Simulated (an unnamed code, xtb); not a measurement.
One start, two levels: H9Si4 (intended: SMILES [SiH2][SiH]([SiH3])[SiH3]), reference geometry (rough xTB geometry).

```xyz
13

Si    -2.2706     0.5603     0.6972
Si    -0.3703    -0.2861    -0.2681
Si     1.1711    -1.4602     1.0397
Si     0.6666     1.3306    -1.5810
H     -3.4466    -0.2661     0.9908
H     -2.1435     1.4160     1.8820
H     -0.9343    -1.2892    -1.2102
H      1.6359    -2.7305     0.4739
H      0.5832    -1.7825     2.3457
H      2.3632    -0.6488     1.3067
H      2.1241     1.3216    -1.4324
H      0.4020     1.1534    -3.0096
H      0.2192     2.6816    -1.2347
```
Charge 0, spin multiplicity 2.

With GFN2-xTB in xtb the first stationary point (minimum) lies 2.57 kJ/mol below the start; the intended bonds are there; point group C1.

Q: What does B3LYP (VWN5)/def2-TZVP, unrestricted (unnamed code) give from the same start?

A: The same connectivity: the first stationary point (minimum) lies 21.90 kJ/mol below the start; the intended bonds are there; point group C1.
Distances (Å): Si1–Si2 2.338, Si1–H5 1.488, Si1–H6 1.487, Si2–Si3 2.360, Si2–Si4 2.355, Si2–H7 1.489, Si3–H8 1.486, Si3–H9 1.484, Si3–H10 1.484, Si4–H11 1.484, Si4–H12 1.484, Si4–H13 1.484; angles (°): Si2–Si1–H5 114.2, Si2–Si1–H6 113.4, H5–Si1–H6 109.1, Si1–Si2–Si3 111.5, Si1–Si2–Si4 110.2, Si1–Si2–H7 107.4, Si3–Si2–Si4 111.1, Si3–Si2–H7 108.1, Si4–Si2–H7 108.4, Si2–Si3–H8 111.0, Si2–Si3–H9 110.3, Si2–Si3–H10 109.7, H8–Si3–H9 108.6, H8–Si3–H10 108.6 (the first ones only). GFN2-xTB: This xTB method has no spin polarisation; the multiplicity only sets the occupations.
B3LYP (VWN5): <S²> = 0.75. Bonds are judged by distance (1.2 times the sum of covalent radii, 1.32 for bridging hydrogen, 1.5 where pieces are held stiffly; atoms across a flat four-ring of two O, N, S or halogen bridges, and doubly bridged s-block atoms, are not joined).
